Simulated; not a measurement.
Reactions of CH$_{2}$ClF$_{2}$NSi (`FC=N[SiH](F)Cl`).

Computed with an electronic-structure code on PBE0-D4/def2-TZVP structures; ΔE is electronic, products minus reactants. CBS: MP2 limit from def2 TZ/QZ plus the TZ coupled-cluster correction, frozen cores. This one scheme is used for every species, atoms too. For atomizations the MP2-based limit and the directly extrapolated one differ by several kJ/mol either way, and by 10 to 25 for some Ge, Se and Sn compounds, so smaller differences from it don't rank the levels. Double bonds are as drawn, so ΔE can hold a change between cis and trans. Functionals use def2-TZVPP. Open shells (•) are unrestricted, without spin–orbit coupling. Spin–orbit coupling would lower the free atoms: a little for C, Cl, F, Si. Bonds to Ge are less sure, by a few kJ/mol each and by 10 to 20 or more in all where they break to atoms, as the def2 sets lack core-valence functions. Scalar relativity is left out up to krypton. Each species was taken in one conformer, which may not be the lowest. Close contacts that the SMILES don't draw, and that count in the energies: S···B 2.11 Å in `BCS[SiH](F)Cl`.

```csv
reaction,CCSD(T)/CBS(def2) (kJ/mol)
`F/C=N/[SiH](F)Cl` + `[NH2][Al]1[CH2][O]1` → `N[SiH](F)/N=C/F` + `[Cl][Al]1[CH2][O]1`,-39
`F/C=N/[SiH](F)Cl` + NH₃ → `N[SiH](F)Cl` + `N=CF`,-8
`F/C=N/[SiH](F)Cl` + `BCS` → `BCS[SiH](F)Cl` + `N=CF`,-28
`F/C=N/[SiH](F)Cl` + NH₃ → `N[SiH](F)/N=C/F` + HCl,32
`F/C=N/[SiH](F)Cl` → C• + Cl• + 2 F• + 2 H• + N• + Si•,3180
`F/C=N/[SiH](F)Cl` + HCl → `F[SiH](Cl)Cl` + `N=CF`,?
`F/C=N/[SiH](F)Cl` → `F[Si]Cl` + `N=CF`,?
`F/C=N/[SiH](F)Cl` + H₂ → `F/C=N/[SiH2]F` + HCl,85
`F/C=N/[SiH](F)Cl` + `S[SiH2]Cl` → `F[SiH](Cl)S[SiH2]Cl` + `N=CF`,0
`F/C=N/[SiH](F)Cl` + `[NH2][GeH2][Cl]` → `F[SiH](Cl)[NH][GeH2][Cl]` + `N=CF`,?
```

Q: Fill in the missing values. (Estimate.)

A: Computed: `F/C=N/[SiH](F)Cl` + HCl → `F[SiH](Cl)Cl` + `N=CF`: -35.2 kJ/mol; `F/C=N/[SiH](F)Cl` → `F[Si]Cl` + `N=CF`: +211.4 kJ/mol; `F/C=N/[SiH](F)Cl` + `[NH2][GeH2][Cl]` → `F[SiH](Cl)[NH][GeH2][Cl]` + `N=CF`: -16.0 kJ/mol.

Largest T1 diagnostic: 0.014, for `[Cl][Al]1[CH2][O]1`.

Wall times of runs on species here (2 to 11 atoms): PBE0-D4/def2-TZVPP single point (18 runs), 0.05 to 6 s each on 2 to 4 threads, plus one NVIDIA H100 GPU for 2 of the runs; PBE0-D4/def2-TZVP relaxation (18 runs), 0.15 to 86 s each on 2 to 4 threads, plus one NVIDIA H100 GPU for 2 of the runs; CCSD(T)/def2-TZVPP single point (18 runs), 0.1 s to 6.4 min each on 2 to 4 threads, plus one NVIDIA H100 GPU for 2 of the runs; PBE0-D4/def2-TZVP vibrational analysis (16 runs), 0.15 s to 4.2 min each on 2 to 4 threads. They ran on various AMD EPYC, Arm Neoverse and Intel Xeon processors (where recorded). Some hosts and some GPUs were shared, and the program was a development build.
